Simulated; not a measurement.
Results of a calculation; reference values are marked as such.
Question: The actinium ion Ac6+ is in [Hg] 6p3. Code: a radial shooting solver on a logarithmic mesh with Libxc functionals. Model: scalar-relativistic Kohn-Sham, LDA (Slater exchange, Perdew-Wang correlation), spin-polarised, spherical densities, finite nucleus; Fermi nuclear charge, rms radius of each element as measured or else 0.836 A^(1/3) + 0.57 fm. Open shells are filled with parallel spins first. One electron is removed from 5p, 6s, 5d, 6p in turn, with full relaxation. Which removal costs least, and what does each cost?

Answer: 6p 83.865 eV; 6s 105.43 eV; 5d 152.83 eV; 5p 249.59 eV. The 6p electron leaves first.

Run times: 5 timed runs behind this needed 0.36 s of wall time each, on one thread (processor not recorded).
